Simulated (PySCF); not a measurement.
The dipole of `C=Cc1[nH]ncp1` from its density and from atomic charges.

Coordinates (GFN2-xTB, Å) and charges (e) from the PBE0/pcSseg-1 density (PySCF):

```
atom       x       y       z  Mulliken      IAO  Hirshfeld  ESP-fitted
  C1  -2.253  -0.720   0.131   -0.1213  -0.2917    -0.0843     -0.2811
  C2  -1.354   0.261   0.135   -0.1872  -0.1501    -0.0577     -0.2550
  C3   0.062   0.052  -0.004   -0.0870  -0.1448    -0.0198     +0.0850
  N4   0.911   1.108   0.013   -0.2364  -0.0903    -0.0043     +0.1215
  N5   2.198   0.858  -0.118   -0.1824  -0.2089    -0.1389     -0.5236
  C6   2.392  -0.428  -0.243   -0.1992  -0.2704    -0.0770     +0.1604
  P7   0.951  -1.436  -0.205   +0.3368  +0.2186    +0.0188     -0.1990
  H8  -1.950  -1.748   0.020   +0.1338  +0.1584    +0.0473     +0.1807
  H9  -3.306  -0.527   0.238   +0.1253  +0.1615    +0.0551     +0.1597
 H10  -1.669   1.292   0.248   +0.1066  +0.1453    +0.0483     +0.1603
 H11   0.618   2.071   0.119   +0.1958  +0.2992    +0.1588     +0.2639
 H12   3.400  -0.784  -0.359   +0.1153  +0.1732    +0.0537     +0.1272
```

Compute μ = Σ q r for each scheme (1 e·Å = 4.803 D) and compare with the dipole of the full density.

The full density gives (-2.00, 1.47, 0.30) D, 2.50 D in size; dipole vectors point from the negative to the positive end.

```tsv
scheme	μx	μy	μz	size (D)	share of the full size (%)	angle to the full dipole (°)
Mulliken	-2.84	-3.03	-0.01	4.15	166	83
IAO	-2.11	-0.02	0.18	2.12	85	37
Hirshfeld	-1.36	0.79	0.18	1.58	63	6
ESP-fitted	-1.99	1.43	0.29	2.46	98	1
```

Which set comes closest?

Length of the difference vector: ESP-fitted 0.05 D, Hirshfeld 0.95 D, IAO 1.50 D, Mulliken 4.59 D. Closest: ESP-fitted. ESP charges are fitted to the potential around the molecule, whose slowest-falling term is the dipole's. The schemes that divide the density aren't constrained to reproduce the dipole.

What is left for the Hirshfeld atoms' own dipoles?

The shares of the density sum to the whole, so what Σ q r misses lies in dipoles about the nuclei. The atomic dipoles sum to (-2.00, 1.47, 0.30) − (-1.36, 0.79, 0.18) = (-0.64, 0.68, 0.12) D, 0.95 D in size.

With the origin at the mean of the coordinates, (0.000, 0.000, -0.002) Å, which are the largest single terms, by size, of the ESP-fitted dipole along the direction of the full one?

N5 +3.19, H12 -1.97, C1 -1.88, H9 +1.81, C6 -1.69 D; all 12 atoms together +2.46 D. The single terms depend on the origin, their sum doesn't.

Give the size of the full dipole in other units.

2.50 D = 0.985 au = 0.521 e·Å = 8.35 × 10⁻³⁰ C·m.

Geometry: GFN2-xTB, one conformer, isolated molecule.

Shape of the structure used: `[CH2:1]=[CH:2][c:3]1[nH:4][n:5][cH:6][p:7]1`: C1–C2–C3–N4 180°.

Time and hardware: the PBE0/pcSseg-1 NMR shielding run behind this (12 atoms in its input) took 42 s (wall time) on one thread (processor not recorded).
